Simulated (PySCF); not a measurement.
Isomers of C5H12N2Si, mass 128.077 u with the commonest isotopes. Method: PBE0-D3(BJ)/def2-SVP geometry optimisation, gas phase in PySCF. One conformer each, none proved a minimum here; rigid rotors.

Question: Order these by rotational constant A, smallest first.
A. `[CH2:1]=[CH:2][CH2:3][N:4]([SiH3:5])/[N:6]=[CH:7]/[CH3:8]` with C1–C2–C3–N4 -123°, C2–C3–N4–Si5 80°, C3–N4–N6–C7 171°
B. `[CH2:1]=[CH:2][CH2:3][C@H:4]1[CH2:5][NH:6][SiH2:7][NH:8]1` with C1–C2–C3–C4 -121°, C2–C3–C4–C5 62°, C3–C4–C5–N6 160°, C4–C5–N6–Si7 -31°, C5–N6–Si7–N8 12°, N6–Si7–N8–C4 12°
C. `[CH3:1]/[N:2]=[CH:3]/[C@@H:4]1[CH2:5][NH:6][SiH2:7][CH2:8]1` with N2–C3–C4–C5 -123°, C3–C4–C5–N6 -80°, C4–C5–N6–Si7 -28°, C5–N6–Si7–C8 6°, N6–Si7–C8–C4 17°
D. `[CH3:1][SiH:2]([CH3:3])[N:4]1[CH2:5][CH2:6][CH:7]=[N:8]1` with C1–Si2–N4–C5 38°, Si2–N4–C5–C6 173°, N4–C5–C6–C7 -16°, C5–C6–C7–N8 12°, Si2–N4–N8–C7 -169°

Answer: A (2507 MHz), D (3185 MHz), C (3439 MHz), B (4544 MHz).

Question: Order these by dipole moment, smallest first.
A. `[CH2:1]=[CH:2][CH2:3][C@H:4]1[CH2:5][NH:6][SiH2:7][NH:8]1` with C1–C2–C3–C4 -121°, C2–C3–C4–C5 62°, C3–C4–C5–N6 160°, C4–C5–N6–Si7 -31°, C5–N6–Si7–N8 12°, N6–Si7–N8–C4 12°
B. `[CH3:1]/[N:2]=[CH:3]/[C@@H:4]1[CH2:5][NH:6][SiH2:7][CH2:8]1` with N2–C3–C4–C5 -123°, C3–C4–C5–N6 -80°, C4–C5–N6–Si7 -28°, C5–N6–Si7–C8 6°, N6–Si7–C8–C4 17°
C. `[CH3:1][SiH:2]([CH3:3])[N:4]1[CH2:5][CH2:6][CH:7]=[N:8]1` with C1–Si2–N4–C5 38°, Si2–N4–C5–C6 173°, N4–C5–C6–C7 -16°, C5–C6–C7–N8 12°, Si2–N4–N8–C7 -169°
D. `[CH2:1]=[CH:2][CH2:3][N:4]([SiH3:5])/[N:6]=[CH:7]/[CH3:8]` with C1–C2–C3–N4 -123°, C2–C3–N4–Si5 80°, C3–N4–N6–C7 171°

Answer: A (0.52 D), D (0.70 D), B (1.20 D), C (1.99 D).

Question: Order these by rotational constant B, smallest first.
A. `[CH3:1]/[N:2]=[CH:3]/[C@@H:4]1[CH2:5][NH:6][SiH2:7][CH2:8]1` with N2–C3–C4–C5 -123°, C3–C4–C5–N6 -80°, C4–C5–N6–Si7 -28°, C5–N6–Si7–C8 6°, N6–Si7–C8–C4 17°
B. `[CH2:1]=[CH:2][CH2:3][C@H:4]1[CH2:5][NH:6][SiH2:7][NH:8]1` with C1–C2–C3–C4 -121°, C2–C3–C4–C5 62°, C3–C4–C5–N6 160°, C4–C5–N6–Si7 -31°, C5–N6–Si7–N8 12°, N6–Si7–N8–C4 12°
C. `[CH3:1][SiH:2]([CH3:3])[N:4]1[CH2:5][CH2:6][CH:7]=[N:8]1` with C1–Si2–N4–C5 38°, Si2–N4–C5–C6 173°, N4–C5–C6–C7 -16°, C5–C6–C7–N8 12°, Si2–N4–N8–C7 -169°
D. `[CH2:1]=[CH:2][CH2:3][N:4]([SiH3:5])/[N:6]=[CH:7]/[CH3:8]` with C1–C2–C3–N4 -123°, C2–C3–N4–Si5 80°, C3–N4–N6–C7 171°

Answer: B (895.5 MHz), A (933.5 MHz), D (971.9 MHz), C (1178 MHz).

```json
{"SMILES": "C/N=C/[C@@H]1CN[SiH2]C1", "point group": "C1", "Ia (u·Å²)": "146.96", "Ib (u·Å²)": "541.37", "Ic (u·Å²)": "569.08", "κ": "-0.96", "μa (D)": "0.60", "μb (D)": "0.60", "μc (D)": "0.85"}
{"SMILES": "C=CCN([SiH3])/N=C/C", "point group": "C1", "Ia (u·Å²)": "201.56", "Ib (u·Å²)": "520.01", "Ic (u·Å²)": "657.83", "κ": "-0.77", "μa (D)": "0.05", "μb (D)": "0.63", "μc (D)": "0.31"}
{"SMILES": "C=CC[C@H]1CN[SiH2]N1", "point group": "C1", "Ia (u·Å²)": "111.22", "Ib (u·Å²)": "564.35", "Ic (u·Å²)": "636.65", "κ": "-0.95", "μa (D)": "0.48", "μb (D)": "0.08", "μc (D)": "0.19"}
{"SMILES": "C[SiH](C)N1CCC=N1", "point group": "C1", "Ia (u·Å²)": "158.68", "Ib (u·Å²)": "429.09", "Ic (u·Å²)": "549.77", "κ": "-0.77", "μa (D)": "0.58", "μb (D)": "1.79", "μc (D)": "0.65"}
```

Run times: 4 timed runs behind this (PBE0-D3(BJ)/def2-SVP geometry optimisation; inputs of 20 atoms) took 1.7 to 3.6 min of wall time each, on one thread of AMD EPYC or Arm Neoverse V2. The hosts were shared, so the times are rough.
